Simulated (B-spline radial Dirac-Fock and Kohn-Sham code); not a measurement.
# K-line shifts caused by a second vacancy in Cf

System: neutral californium, [Rn] 5f10 7s2.

The computed values come from an atomic code on a B-spline grid: Dirac-Fock (average of configuration) total-energy differences with a finite nucleus, the Breit interaction including its frequency dependence, and self-energy and vacuum-polarisation corrections. Each two-hole energy is an average over J within one jj subconfiguration, not an observable level; in light atoms, where LS coupling holds, the j-resolved values are not observed lines, and for a K spectator the Kα1 hypersatellite is nearly forbidden. Correlation and solid-state effects are left out.

Lines without a spectator: Kα2 (K-L2) 109827.5 eV, Kα1 (K-L3) 115029.7 eV, Kβ3 (K-M2) 128581.0 eV, Kβ1 (K-M3) 129809.3 eV. Shifts in eV with one spectator hole (a dash: not computed, or left out as unreliable):

```
spectator hole      Kα2      Kα1      Kβ3      Kβ1
        K (1s)  +1576.2  +1807.2  +2076.5  +2132.5
    L2 (2p1/2)   +231.7   +346.9        –   +576.8
    L3 (2p3/2)   +115.8   +149.0   +330.6        –
    M2 (3p1/2)        –    +61.4    +99.7   +120.2
    M3 (3p3/2)   +20.48        –    +64.2    +68.9
    M4 (3d3/2)    +5.48    +3.89        –        –
    M5 (3d5/2)    -1.06    +5.38        –        –
```
